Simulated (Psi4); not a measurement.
# MP2, SCS-MP2 and SOS-MP2 from spin components

System: C₃H₇Cl, singlet, geometry from GFN2-xTB. Level: MP2/cc-pV(D+d)Z in Psi4. Sums are taken with unrounded values, so a last digit can differ.

Input for Psi4:
```
memory 2 GB

molecule {
0 1
  C    -1.02055701   -1.28725533   -0.13065687
  C     0.02176933   -0.25340076   -0.51544017
  C     1.44079751   -0.74391247   -0.29382119
  Cl   -0.23996821    1.22887505    0.47224574
  H    -0.90486744   -1.57237315    0.91239789
  H    -0.90068124   -2.17296343   -0.75147442
  H    -2.02400186   -0.89432939   -0.27405756
  H    -0.11707049    0.06418317   -1.55229100
  H     1.58762230   -1.02215721    0.74716960
  H     1.62617283   -1.61516157   -0.91898074
  H     2.16022644    0.02933705   -0.55143197
}

set basis cc-pv(d+d)z
set freeze_core true

energy('mp2')
print_variables()
```

It gave an SCF energy of -577.200956 Eh, a same-spin correlation energy of -0.136874 Eh and an opposite-spin one of -0.438912 Eh.

Work out the MP2, SCS-MP2 (6/5 and 1/3) and SOS-MP2 (1.3 and 0) correlation and total energies.

MP2: -0.438912 + (-0.136874) = -0.575786 Eh, total -577.776742 Eh, as the program printed. SCS-MP2: 1.2 × (-0.438912) + (-0.136874)/3 = -0.572319 Eh, total -577.773276 Eh. SOS-MP2: 1.3 × (-0.438912) = -0.570586 Eh, total -577.771542 Eh. Opposite spins carry 76 % of the MP2 correlation; same-spin pairs are already kept apart by exchange.
